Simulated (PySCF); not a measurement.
Here is a job for PySCF, on the ring radical C3H3 with one C–H bond (C1–H5) stretched to 1.6 times its normal length.
```python
from pyscf import gto, scf, dft

mol = gto.M(
    atom='''
C     0.01666932   -0.11091760    0.82667082
C     0.00408853   -0.69905031   -0.53382474
C    -0.02162935    0.58225352   -0.59208061
H     0.93754951   -0.07354811    1.39599007
H    -1.42503510   -0.10730770    1.78882506
H    -0.04792456    1.54849588   -1.02860011
''',
    basis='3-21g',
    spin=1,
    verbose=4,
)

mf = dft.UKS(mol)
mf.xc = 'lda,vwn'
mf.kernel()
```

What does this run give for the Mulliken (on the basis functions themselves) charges in atom order, number of basis functions, dipole moment, total energy, nuclear repulsion energy?


| Property | Result |
|---|---|
| Mulliken (on the basis functions themselves) charges in atom order | C1 -0.29, C2 0.03, C3 -0.25, H4 0.24, H5 0.03, H6 0.24 |
| number of basis functions | 33 |
| dipole moment | 1.57 D |
| total energy | -114.1101 Eh |
| nuclear repulsion energy | 55.7691 Eh |

These values belong to the state on which the SCF converged, which isn't shown to be the lowest.
